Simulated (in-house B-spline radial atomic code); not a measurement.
A calculation on Pu2+: its settings, and results tabulated from the run. Level of theory: Dirac-Kohn-Sham BHandHLYP, spherical fractional occupations, Fermi nucleus of rms radius 5.8948 fm; calculated with a radial B-spline atomic code at the basis-set limit.

Command:
```bash
python run_scf.py task.json out
```
Settings (nuclear radius in fm, mass in u):
```
Z                94
configuration    [Rn] 5f6
hamiltonian      dirac
method           bhandhlyp
spin_polarised   False
nucleus          fermi
rms_radius       5.8948
atomic_mass      244.0642
speed_of_light   137.035999084
```

Output (hartree, bohr):
```
 radial grid: 80 intervals, B-splines of order 8, outer radius 60 bohr

 iter        energy (Eh)    residual
    1      -29650.674884    1.80e+00
    2      -29658.621336    4.57e-01
    3      -29664.303416    1.18e-01
    4      -29664.730746    3.21e-02
    5      -29664.766533    2.05e-02
    6      -29664.776313    6.17e-03
    7      -29664.777229    3.26e-03
    8      -29664.777795    4.74e-04
    9      -29664.777804    3.64e-05
   10      -29664.777804    5.60e-06
   11      -29664.777804    2.31e-07

 total energy                    -29664.77780
 kinetic                           36686.7513
 electron-nucleus                 -76848.8206
 Hartree                           10990.7931
 exact exchange                     -241.4425
 exchange-correlation               -252.0591

 first-order corrections (not in the total)
   Gaunt                            45.4977
   retardation                      -4.7874
   frequency dependence             -1.1102
   self-energy                      37.2459
   Uehling                          -9.5954
   Wichmann-Kroll                    0.5235
   recoil                            0.0375

 orbital      occ     eigenvalue          <r>       <r^2>       <1/r>     <1/r^2>       <r^4>       r_max    small
 1s1/2      2.000     -4494.3864     0.013228 0.000246515     127.257     44984.2 1.74996e-07    0.007818  1.34e-01
 2s1/2      2.000      -850.2846    0.0546874  0.00361633     32.3415     7289.13 2.34704e-05     0.04698  3.17e-02
 2p1/2      2.000      -820.5896    0.0441598  0.00248051     32.3078     2351.88 1.33447e-05     0.03334  3.19e-02
 2p3/2      4.000      -663.8932    0.0546462  0.00364124     23.3588     750.167  2.6102e-05     0.04251  2.67e-02
 3s1/2      2.000      -218.0998     0.142439   0.0233861     11.7485     1729.82   0.0008325      0.1327  1.09e-02
 3p1/2      2.000      -204.4742     0.133663   0.0209681     11.6572     579.526 0.000703741      0.1227  1.09e-02
 3p3/2      4.000      -167.9841     0.152461   0.0270449     9.29297     188.016  0.00114703      0.1408  9.38e-03
 3d3/2      4.000      -146.3954     0.131394   0.0202655     9.18655     106.492 0.000724056      0.1082  9.25e-03
 3d5/2      6.000      -139.1063     0.136916   0.0218772     8.71938     93.6296 0.000831497       0.113  8.88e-03
 4s1/2      2.000       -57.4888     0.309039     0.10794      5.0331     474.154   0.0166841      0.2951  3.99e-03
 4p1/2      2.000       -51.2620        0.307    0.107386     4.92476     157.459   0.0168976      0.2908  3.89e-03
 4p3/2      4.000       -41.5833     0.343297    0.133893     4.12557     52.1071   0.0261129      0.3254  3.33e-03
 4d3/2      4.000       -31.6356     0.339271    0.132625     3.94445     28.3492    0.027071       0.313  3.11e-03
 4d5/2      6.000       -29.8612     0.350128     0.14101     3.78069     24.9676   0.0305058       0.323  2.97e-03
 5s1/2      2.000       -13.5336     0.642039    0.460711     2.23503     122.316    0.297265      0.6106  1.29e-03
 5p1/2      2.000       -11.0277     0.666221    0.498339     2.12495     38.8822    0.354311      0.6268  1.19e-03
 5p3/2      4.000        -8.6806      0.74367    0.620606     1.82975     13.0773    0.550533      0.6974  9.99e-04
 4f5/2      6.000       -16.7574     0.337554    0.133093     3.51615      14.971   0.0313208      0.2737  2.62e-03
 4f7/2      8.000       -16.2891     0.342865     0.13716     3.45472     14.3971   0.0331714      0.2781  2.56e-03
 5d3/2      4.000        -4.9417     0.828957    0.780742     1.60705     6.24616    0.924233      0.7498  8.01e-04
 5d5/2      6.000        -4.5868     0.856856     0.83412     1.54417     5.48673     1.05695      0.7733  7.55e-04
 6s1/2      2.000        -2.5209      1.42727     2.27795    0.933775     24.4005     7.49534       1.302  3.08e-04
 6p1/2      2.000        -1.7524      1.58499     2.82477    0.832308     6.83637     11.8576       1.414  2.50e-04
 6p3/2      4.000        -1.3600      1.82439     3.74468    0.705482     2.18021     20.9907       1.611  1.87e-04
 5f5/2      2.571        -0.5426      1.39717     2.46226    0.972992     1.68868      14.696      0.9887  3.28e-04
 5f7/2      3.429        -0.5065      1.45384      2.6877    0.939659     1.57199     17.9767        1.01  3.08e-04
```

Time taken, with all properties: 3.2 s on 1 thread of Arm Neoverse V2, with other jobs on the host.

For the Dirac Hamiltonian the kinetic term is c α·p + (β - 1)c².

Caution: exact exchange at fractional occupations of open shells leaves self-interaction of up to several eV.
